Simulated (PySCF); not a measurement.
NMR parameters of Sn(vinyl)2(OMe)2

Sn(vinyl)2(OMe)2, C6H12O2Sn, point group C1.

Cartesian coordinates in Å; atom numbers follow the order of the lines, from 1:
```xyz
21

Sn    0.383   -0.142    0.099
C     0.168    0.136    2.190
C    -0.821    0.909    2.648
H     0.859   -0.358    2.882
H    -1.518    1.408    1.967
H    -0.972    1.072    3.723
C     2.221    0.299   -0.859
C     3.073    1.205   -0.371
H     2.466   -0.248   -1.777
H     2.871    1.769    0.547
H     4.023    1.431   -0.871
O    -1.111    0.999   -0.563
C    -1.389    1.107   -1.926
H    -0.543    1.523   -2.510
H    -2.245    1.792   -2.066
H    -1.665    0.140   -2.391
O    -0.033   -1.995   -0.488
C    -1.230   -2.612   -0.117
H    -1.418   -2.583    0.975
H    -1.192   -3.674   -0.414
H    -2.115   -2.162   -0.610
```

GIAO calculations in PySCF 2.14 on the PBE0-D3(BJ)/def2-SVP structure: isolated species, scalar relativity only through the core potential, equivalent atoms averaged; basis pcSseg-1 (def2-TZVP on Sn).

Problem. Give the isotropic shieldings (ppm) with B3LYP, PBE0.

Solution. 
```csv
atoms,environment,B3LYP,PBE0
O12/O17,"oxygen bonded to C, Sn",301.2,310.9
C3/C8,"carbon bonded to C, 2 H",30.4,34.5
C2/C7,"carbon bonded to C, Sn, H",37.8,44.5
C13/C18,"carbon bonded to O, 3 H",122.8,128.9
H5/H6/H10/H11,hydrogen on a carbon bonded to C,24.92,24.67
H4/H9,"hydrogen on a carbon bonded to C, Sn",25.12,24.91
H14/H15/H16/H19/H20/H21,hydrogen on a carbon bonded to O,27.51,27.45
HOMO–LUMO gap (eV),–,6.05,6.50
```

Problem. And the chemical shifts, against references computed in the same way?

Solution. 
```csv
atoms,"nucleus, reference",B3LYP,PBE0
O12/O17,"17O, H2O",32.9,23.6
C3/C8,"13C, TMS",148.8,149.9
C2/C7,"13C, TMS",141.5,139.9
C13/C18,"13C, TMS",56.5,55.5
H5/H6/H10/H11,"1H, TMS",6.46,6.60
H4/H9,"1H, TMS",6.27,6.36
H14/H15/H16/H19/H20/H21,"1H, TMS",3.88,3.81
```

Problem. Which part of the shielding of O12/O17 depends on the functional?

Solution. Diamagnetic: B3LYP 402, PBE0 400 ppm; paramagnetic: B3LYP -100, PBE0 -90 ppm. The diamagnetic part, set mainly by inner electrons, hardly moves; the paramagnetic part goes with low-lying magnetically allowed excitations and carries the spread.

Sn is described by an effective core potential, so it has no shielding of its own here; spin–orbit effects on the atoms bonded to it, which can be large, are absent, and the values of these neighbours are rough. Experimental scales use liquid or dissolved standards, which lie at an offset from isolated H2O (liquid H2O: subtract about 36 ppm).

Wall time of the runs with 21 atoms in the input: B3LYP/pcSseg-1 Sn:def2-TZVP NMR shielding, 66 s; PBE0/pcSseg-1 Sn:def2-TZVP NMR shielding, 85 s. They ran on one thread of Arm Neoverse V1. Each time covers all that its run computed. The hosts were shared with other jobs, which can slow a run.
